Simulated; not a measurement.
Results of a calculation; reference values are marked as such.
Numerical settings for the polonium ion Po+, [Hg] 6p3. Code: a radial shooting solver on a logarithmic mesh with Libxc functionals. Model: Dirac Kohn-Sham, PBEsol, spin-unpolarised, spherical densities, point nucleus; open shells fill j = l - 1/2 first. The defaults (mesh step 0.008 in ln r, mesh end at 40 bohr or more with all orbitals vanishing there, Anderson mixing 0.5 over 9 steps, residual threshold near 1e-9 with the energy settled to 1e-9 hartree or 1e-11 of itself, here a cap of 68 iterations) give E = -22241.651 hartree and 6p3/2 at -11.860 eV in 14 iterations. Run on one thread of a shared host, so times are rough (Arm Neoverse N1): 0.25 s of CPU time, 0.25 s wall, 14 iterations on 2648 mesh points. Changes against that run (0 stands for a change within the tolerance of the run):

setting                     iterations  converged  E (mhartree)  e(6p3/2) (meV)  CPU (s)
mesh step in ln r 0.12               4         no      diverged               -     0.02
mesh step in ln r 0.005             14        yes             0               0     0.38
mesh step in ln r 0.003             14        yes             0               0     0.63
residual threshold 0.001             8        yes             0           +2.61     0.18
residual threshold 0.1               8        yes             0           +2.61     0.18
mixing 0.05                         20        yes             0               0     0.33
linear mixing, mixing 0.2           68         no             0               0     0.82
linear mixing, mixing 0.05          68         no        +0.336            -139     0.99
mixing history 2                    18        yes             0               0     0.28
iteration cap 8                      8         no             0          +0.847     0.15

No run marked as converged misses the energy by more than 1 mhartree. A mesh that ends early acts as a hard wall.
